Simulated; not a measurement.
The numbers below are computed, except where a source is named.
Fr4+, configuration [Hg] 6p3 (the NIST ground configuration).

Level of theory: non-relativistic Kohn-Sham, LDA (Slater exchange, Perdew-Wang correlation), spin-polarised, spherical densities, point nucleus; open shells are filled with parallel spins first (spin-orbit coupling, left out, can overturn this in heavy ions); relativity is left out, which matters for an element this heavy (a radial shooting solver on a logarithmic mesh with Libxc functionals).

Energy parts (hartree):
part                       energy
total                 -22466.7113
kinetic                22460.1144
electron-nucleus      -53254.6526
Hartree                 8715.3293
exchange-correlation    -387.5024

Orbitals (lengths in bohr, moments of r in powers of bohr; <r^-3> diverges for s and p1/2; r(max) is where P^2 peaks):
| orbital | occ. | eigenvalue (hartree) | <r^2> | <r^4> | r(max) | <r^-3> |
|---|---|---|---|---|---|---|
| 1s up | 1 | -3284.734 | 0.0004043 | 4.115e-07 | 0.01155 | - |
| 1s down | 1 | -3284.730 | 0.0004043 | 4.115e-07 | 0.01155 | - |
| 2s up | 1 | -563.1916 | 0.006237 | 0.00006504 | 0.06260 | - |
| 2s down | 1 | -563.1898 | 0.006237 | 0.00006504 | 0.06260 | - |
| 2p up | 3 | -543.8771 | 0.004585 | 0.00004043 | 0.04846 | 23600 |
| 2p down | 3 | -543.8743 | 0.004585 | 0.00004043 | 0.04846 | 23600 |
| 3s up | 1 | -139.4170 | 0.03796 | 0.002136 | 0.1699 | - |
| 3s down | 1 | -139.4147 | 0.03796 | 0.002136 | 0.1699 | - |
| 3p up | 3 | -130.0651 | 0.03473 | 0.001864 | 0.1593 | 5268 |
| 3p down | 3 | -130.0624 | 0.03473 | 0.001864 | 0.1593 | 5268 |
| 3d up | 5 | -112.5434 | 0.02643 | 0.001207 | 0.1245 | 951.8 |
| 3d down | 5 | -112.5409 | 0.02643 | 0.001207 | 0.1245 | 951.8 |
| 4s up | 1 | -34.31482 | 0.1750 | 0.04364 | 0.3736 | - |
| 4s down | 1 | -34.31078 | 0.1750 | 0.04363 | 0.3736 | - |
| 4p up | 3 | -30.10202 | 0.1769 | 0.04559 | 0.3710 | 1315 |
| 4p down | 3 | -30.09777 | 0.1769 | 0.04558 | 0.3710 | 1315 |
| 4d up | 5 | -22.26629 | 0.1790 | 0.04952 | 0.3597 | 215.3 |
| 4d down | 5 | -22.26190 | 0.1790 | 0.04950 | 0.3597 | 215.4 |
| 4f up | 7 | -11.50436 | 0.1787 | 0.05825 | 0.3099 | 52.66 |
| 4f down | 7 | -11.49988 | 0.1787 | 0.05820 | 0.3099 | 52.67 |
| 5s up | 1 | -7.95093 | 0.7862 | 0.8729 | 0.7871 | - |
| 5s down | 1 | -7.93999 | 0.7850 | 0.8689 | 0.7871 | - |
| 5p up | 3 | -6.41298 | 0.8773 | 1.110 | 0.8178 | 285.7 |
| 5p down | 3 | -6.40077 | 0.8746 | 1.101 | 0.8179 | 286.1 |
| 5d up | 5 | -3.79481 | 1.179 | 2.133 | 0.9025 | 36.49 |
| 5d down | 5 | -3.77585 | 1.166 | 2.077 | 0.9018 | 36.79 |
| 6s up | 1 | -2.17958 | 3.848 | 20.65 | 1.728 | - |
| 6s down | 1 | -2.09946 | 3.838 | 20.72 | 1.717 | - |
| 6p up | 3 | -1.75177 | 4.713 | 31.28 | 1.897 | 49.57 |
| 6p down | 0 | -1.66969 | 4.763 | 32.31 | 1.889 | 49.70 |

The highest occupied level is 6p up at -47.668 eV. The electron density at the nucleus is 4.737e+05 e/bohr^3.

The calculation behind this needed 0.41 s on one thread (processor not recorded).
